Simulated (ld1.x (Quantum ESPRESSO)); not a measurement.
## Am (Z = 95), TM: configuration errors across variants

```
Element                 : Am
Generator               : ld1.x (Quantum ESPRESSO) 7.5
Type                    : norm-conserving Troullier–Martins (Kleinman–Bylander form)
Functional              : PW91
Relativity              : scalar-relativistic
Frozen core             : [Xe] 4f14 5d10
Valence charge          : 17
Reference configuration : 5f7 6s2 6p6 6d0 7s1 7p1
Partial waves           : 6s (bound): rc 1.55 bohr; 6d (bound, empty): rc 4.20 bohr; 5f (bound): rc 1.00 bohr; 6p (bound): rc 1.70 bohr
Local potential         : the p channel
Core correction         : none
```

Occupied shells without a wave of their own: 7p, 7s. They enter only through the test configuration that unscreens the potential.

All-electron excitation energies from the reference (eV): (1) 5f7 6s2 6p6 6d0 7s1 7p0 3.343; (2) 5f7 6s2 6p6 6d0 7s0 7p0 15.263; (3) 5f6 6s2 6p6 6d1 7s1 7p0 6.631; (4) 5f5 6s2 6p6 6d0 7s0 7p0 75.130; (5) 5f6 6s2 6p6 6d0 7s2 7p0 4.879.

For the base: The 7p, 7s levels have no wave, so the channel is fitted at the deeper level alone: the likely source of the large errors.

Tests that are not counted but printed errors over 1 eV. “base”: 5f7 6s2 6p6 6d0 7s2 7p0 (pseudo-atom not self-consistent, printed error -16.5 eV); 5f7 6s2 6p6 6d0.5 7s1.5 7p0 (an occupied level unbound or not found, printed error -3.2 eV). “wave 6s (bound): rc 1.55 bohr becomes 6s (bound): rc 1.60 bohr”: 5f7 6s2 6p6 6d0 7s2 7p0 (pseudo-atom not self-consistent, printed error -13.2 eV); 5f7 6s2 6p6 6d0.5 7s1.5 7p0 (an occupied level unbound or not found, printed error -3.2 eV). “wave 6s (bound): rc 1.55 bohr becomes 6s (bound): rc 2.22 bohr”: 5f7 6s2 6p6 6d0 7s2 7p0 (an occupied level unbound or not found, printed error +7.5 eV); 5f7 6s2 6p6 6d0.5 7s1.5 7p0 (an occupied level unbound or not found, printed error +7.0 eV). “wave 6s (bound): rc 1.55 bohr becomes 6s (bound): rc 2.32 bohr”: 5f7 6s2 6p6 6d0 7s2 7p0 (an occupied level unbound or not found, printed error +7.9 eV); 5f7 6s2 6p6 6d0.5 7s1.5 7p0 (an occupied level unbound or not found, printed error +7.2 eV).

6 further variants failed, have other tests or too few solved ones, and are left out.

The file “wave 6s (bound): rc 1.55 bohr becomes 6s (bound): rc 2.22 bohr” misses its own reference levels by 0.3 eV. The file “wave 6s (bound): rc 1.55 bohr becomes 6s (bound): rc 2.32 bohr” misses its own reference levels by 0.4 eV.

Errors AE − PS in meV (a dash: test not solved or not reliable):

| change | (1) | (2) | (3) | (4) | (5) | bound ghosts |
| --- | --- | --- | --- | --- | --- | --- |
| base | +1661 | +5901 | +1857 | +16045 | +2278 | none |
| wave 6s (bound): rc 1.55 bohr becomes 6s (bound): rc 1.60 bohr | +1661 | +5892 | +1858 | +16025 | +2288 | none |
| wave 6s (bound): rc 1.55 bohr becomes 6s (bound): rc 2.22 bohr | +1661 | +5530 | +1882 | +15193 | +2709 | none |
| wave 6s (bound): rc 1.55 bohr becomes 6s (bound): rc 2.32 bohr | +1661 | +5406 | +1889 | +14906 | +2849 | none |

Question: Give the same row for: wave 6s (bound): rc 1.55 bohr becomes 6s (bound): rc 1.76 bohr.

Answer: +1661, +5838, +1862, +15901, +2352; bound ghosts: none. Not counted: 5f7 6s2 6p6 6d0 7s2 7p0 (an occupied level unbound or not found, printed error +6.3 eV); 5f7 6s2 6p6 6d0.5 7s1.5 7p0 (an occupied level unbound or not found, printed error +6.4 eV).

Cost: 5 timed runs behind this took 10 to 20 s of wall time each (median 10 s), on one thread (processor not recorded).
